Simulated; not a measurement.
Problem. Coulomb parameter of the 5f shell of the plutonium ion Pu3+ in the model configuration [Rn] 5f4 7s1, as a second difference U = [E(n + 0.25) + E(n - 0.25) - 2 E(n)] / (0.25)^2 with all orbitals relaxed. "Bare": the charge of the atom changes with n. "Screened": the 7s shell takes up the change at fixed total charge, which measures U(5f,5f) + U(7s,7s) - 2 U(5f,7s). Calculated with a radial shooting solver on a logarithmic mesh with Libxc functionals: scalar-relativistic Kohn-Sham, BLYP, spin-unpolarised, spherical densities, finite nucleus; Fermi nuclear charge, rms radius 5.8948 fm. Estimate both.

Solution. U(bare) = 14.668 eV, U(screened by 7s) = 4.255 eV, against the Slater integral F0(5f,5f) = 19.968 eV with frozen orbitals.

Time and hardware: 5 timed runs behind this took 0.19 to 0.2 s of wall time each (median 0.19 s), on one thread (processor not recorded).
